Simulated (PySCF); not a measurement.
Radial density of Fm⁹⁵⁺ (fermium, charge +95)

M06-L, [He] 2s2 2p1, 2P determinant. Computed with PySCF 2.14 in an even-tempered Gaussian basis (17 s from 89 bohr⁻², ratio 2.2; 10 p from 120 bohr⁻², ratio 2.2; 5 d from 420 bohr⁻², ratio 2.4; 5 f from 630 bohr⁻², ratio 2.4; 4 g from 950 bohr⁻², ratio 2.4), with no relativity, point nucleus.

```csv
r (bohr),4πr²ρ (e/bohr),4πr²(ρα − ρβ)
0.000248,0.5182,0.0000
0.000416,1.418,0.0000
0.000700,3.789,0.0001
0.00118,9.744,0.0008
0.00198,23.47,0.0052
0.00333,50.62,0.0340
0.00561,90.51,0.2143
0.00943,117.9,1.1879
0.0159,91.57,5.0393
0.0267,46.62,13.9126
0.0449,54.60,18.7373
0.0755,31.31,7.5313
0.127,2.016,0.3938
0.214,0.004805,0.0007
```

A non-relativistic calculation at this Z misses sizeable relativistic shifts. Spin-orbit coupling, absent here, splits the open shell strongly.
